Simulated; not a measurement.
Reaction (ligand exchange at the Si–C bond): `C[CH]([AlH2])[SiH2]Cl` + `CN[SiH2]Cl` → `CN([SiH2]Cl)[SiH2]Cl` + `C[CH2][AlH2]`

Program: an electronic-structure code. Geometries: PBE0-D4/def2-TZVP. ΔE: electronic, gas phase. CBS: MP2 limit from def2 TZ/QZ plus the TZ coupled-cluster correction, frozen cores. DFT in def2-TZVPP. B3LYP here is the variant with VWN-RPA as its local correlation; programs differ in this. Each species was taken in one conformer, which may not be the lowest. Close contacts that the SMILES don't draw, and that count in the energies: Cl···Al 2.56 Å in `C[CH]([AlH2])[SiH2]Cl`.

```
             level  ΔE (kcal/mol)  difference from CCSD(T)/CBS
            PBE-D4           -4.1                          3.2
         r2SCAN-D4           -5.6                          1.7
           PBE0-D4           -4.9                          2.4
          B3LYP-D4           -8.1                         -0.8
           ωB97X-V           -6.8                          0.5
           ωB97M-V           -6.2                          1.1
            B2PLYP           -8.3                         -1.0
               PBE           -4.2                          3.1
            r2SCAN           -5.5                          1.8
              PBE0           -4.9                          2.4
             B3LYP           -8.3                         -1.0
     HF/def2-TZVPP          -12.1                         -4.8
    MP2/def2-TZVPP           -7.5                         -0.2
SCS-MP2/def2-TZVPP           -8.5                         -1.2
   CCSD/def2-TZVPP           -8.3                         -1.0
CCSD(T)/def2-TZVPP           -7.5                         -0.2
     HF/def2-QZVPP          -12.3                         -5.0
    MP2/def2-QZVPP           -7.4                         -0.1
SCS-MP2/def2-QZVPP           -8.5                         -1.2
      HF/CBS(def2)          -12.3                         -5.0
     MP2/CBS(def2)           -7.3                          0.0
    CCSD/CBS(def2)           -8.1                         -0.8
       CCSD(T)/CBS           -7.3                            0
```

Largest T1 diagnostic among the species: 0.010.

In def2-TZVPP, CCSD(T) changes the Hartree–Fock value by +4.6 kcal/mol (the triples alone add +0.8 kcal/mol) and MP2 changes it by +4.6 kcal/mol.

CCSD(T)/CBS has its own doubt, a few kJ/mol and more with outer-core shells, so smaller differences from it don't rank the levels.

Wall-clock times of runs on species here (10 to 13 atoms): PBE-D4/def2-TZVPP single point (4 runs), 1.7 to 3.3 s each on 2 to 4 threads, plus one NVIDIA H100 GPU for one of the runs; B3LYP-D4/def2-TZVPP single point (4 runs), 2.4 to 6.5 s each on 2 to 4 threads, plus one NVIDIA H100 GPU for one of the runs; MP2/def2-QZVPP single point (4 runs), 4.7 to 28 s each on 2 to 4 threads, plus one NVIDIA H100 GPU for one of the runs; PBE0-D4/def2-TZVP vibrational analysis (2 runs), 58 s to 2.5 min each on 2 threads. They ran on AMD EPYC 7R13 or Arm Neoverse V2 (where recorded). Some hosts and some GPUs were shared, and the program was a development build.
